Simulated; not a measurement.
Results of a calculation; reference values are marked as such.
All-electron atom: Nd I in [Xe] 4f4 6s2. Level of theory: Dirac Kohn-Sham, PBE, spin-unpolarised, spherical densities, finite nucleus; open shells fill j = l - 1/2 first; Fermi nuclear charge, rms radius 4.9123 fm (a radial shooting solver on a logarithmic mesh with Libxc functionals).

Unscreened Slater integrals over Kohn-Sham orbitals (cm^-1). Large and small components are both included. Empty in this configuration: 4f7/2.

integral,value
"F0(4f5/2,4f5/2)",188380
"F2(4f5/2,4f5/2)",85056
"F4(4f5/2,4f5/2)",52567
"F0(4f5/2,6s1/2)",57767
"G3(4f5/2,6s1/2)",2582.1
"F0(4f5/2,5p3/2)",130550
"F2(4f5/2,5p3/2)",47857
"G2(4f5/2,5p3/2)",28835
"G4(4f5/2,5p3/2)",21363
"F0(4f5/2,5p1/2)",136010
"G2(4f5/2,5p1/2)",32118
"F0(4f5/2,4f7/2)",186640
"F2(4f5/2,4f7/2)",84123
"F4(4f5/2,4f7/2)",51967
"G2(4f5/2,4f7/2)",83993
"G4(4f5/2,4f7/2)",51891
"G6(4f5/2,4f7/2)",37113
"F0(6s1/2,6s1/2)",44605
"F0(6s1/2,5p3/2)",55916
"G1(6s1/2,5p3/2)",4055.5
"F0(6s1/2,5p1/2)",56196
"G1(6s1/2,5p1/2)",3419.6
"F0(6s1/2,4f7/2)",57675
"G3(6s1/2,4f7/2)",2707.0
"F0(5p3/2,5p3/2)",112420
"F2(5p3/2,5p3/2)",60361
"F0(5p3/2,5p1/2)",115360
"G2(5p3/2,5p1/2)",61489
"F0(5p3/2,4f7/2)",129870
"F2(5p3/2,4f7/2)",47968
"G2(5p3/2,4f7/2)",29257
"G4(5p3/2,4f7/2)",21609
"F0(5p1/2,5p1/2)",118610
"F0(5p1/2,4f7/2)",135250
"G4(5p1/2,4f7/2)",23866
"F0(4f7/2,4f7/2)",184930
"F2(4f7/2,4f7/2)",83216
"F4(4f7/2,4f7/2)",51384
"F6(4f7/2,4f7/2)",36744

The calculation behind this took 0.14 s of wall time on one thread of Arm Neoverse V2. The host was shared with other jobs, which can slow a run.
